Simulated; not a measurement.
Reactions of F$_{2}$H$_{3}$NSi (`N[SiH](F)F`).

Program: an electronic-structure code. Geometries: PBE0-D4/def2-TZVP. ΔE: electronic, gas phase. CCSD(T)/CBS is the MP2 limit (def2-TZVPP, def2-QZVPP) plus CCSD(T) − MP2 in def2-TZVPP, frozen cores. Small cases extrapolate CCSD(T) itself. Functionals use def2-TZVPP. Open shells (•) are unrestricted, without spin–orbit coupling. Elements past krypton have def2 core potentials. For Ge, Sn outer-core shells are correlated without core-valence functions, which leaves a few kJ/mol of doubt a bond. Scalar relativity is left out up to krypton. One conformer a species, not always the lowest.

| reaction | CCSD(T)/CBS(def2) (eV) |
| --- | --- |
| `N[SiH](F)F` + `C#[C][GeH2][OH]` → `C#C[SiH](F)F` + `[NH2][GeH2][OH]` | 0.44 |
| `N[SiH](F)F` + `FC[O][SnH3]` → `N[SiH](F)OCF` + `[F][SnH3]` | 0.20 |
| `N[SiH](F)F` + H₂S → `F[SiH](F)S` + NH₃ | 0.15 |
| `N[SiH](F)F` + `BO[SiH2]S` → `F[SiH](F)O[SiH2]S` + `BN` | ? |
| `N[SiH](F)F` + `N[SiH](F)S` → `N[Si@@H](F)S[Si@@H](N)F` + H–F | ? |
| `N[SiH](F)F` + `CBOC=O` → `CBO[SiH](N)F` + `O=CF` | 0.45 |
| `N[SiH](F)F` + `[CH3]`• → `N[Si](F)F`• + CH₄ | -0.39 |
| `N[SiH](F)F` + `N[SiH2]C(O)(F)F` → `N[SiH2][Si](N)(F)F` + `OC(F)F` | -0.04 |
| `N[SiH](F)F` + `[NH2][GeH3]` → `F[SiH](F)[NH][GeH3]` + NH₃ | -0.16 |
| `N[SiH](F)F` + `N[SiH](O)O` → `O[SiH](O)N[SiH](F)F` + NH₃ | ? |

Question: Fill in the missing values. (An estimate is asked.)

Answer: Computed: `N[SiH](F)F` + `BO[SiH2]S` → `F[SiH](F)O[SiH2]S` + `BN`: -0.74 eV; `N[SiH](F)F` + `N[SiH](F)S` → `N[Si@@H](F)S[Si@@H](N)F` + H–F: +0.86 eV; `N[SiH](F)F` + `N[SiH](O)O` → `O[SiH](O)N[SiH](F)F` + NH₃: -0.11 eV.

Largest T1 diagnostic: 0.016, for `O=CF`.

Extrapolated directly: `N[SiH](F)F` + `[CH3]`• → `N[Si](F)F`• + CH₄.

Wall-clock times of runs on species here (2 to 13 atoms): PBE0-D4/def2-TZVPP single point (29 runs), 0.15 to 19 s each on 2 to 4 threads, plus one NVIDIA H100 GPU for 4 of the runs; PBE0-D4/def2-TZVP vibrational analysis (22 runs), 1.2 s to 3.3 min each on 2 to 4 threads, plus one NVIDIA H100 GPU for one of the runs. They ran on various AMD EPYC, Arm Neoverse and Intel Xeon processors (where recorded). Some hosts and some GPUs were shared with other jobs. The program was a development build.
